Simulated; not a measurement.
```xyz
7

B    -1.245    0.647    0.249
Se   -0.610   -0.695   -0.933
C     1.245   -0.695   -0.299
O     2.091   -1.395   -0.741
H    -2.390    0.961    0.185
H    -0.479    1.138    1.023
H     1.389    0.039    0.516
```

The species carries charge 0 and has multiplicity 1.

(1) List the PBE/def2-TZVPP orbital energies in eV. (Estimate.)

Results:

(1) The program gave: Occupied: -12302.98, -1562.96, -1403.73, -1403.70, -1403.69, -511.22, -272.31, -205.95, -177.96, -151.25, -151.14, -151.12, -54.34, -54.30, -54.30, -54.21, -54.20, -27.40, -18.85, -14.95, -12.88, -11.60, -10.99, -10.78, -8.98, -8.16, -7.26, -6.60. Lowest empty: -3.00, -2.24, -0.85, 0.92, 0.99, 1.47, 1.97, 2.86.
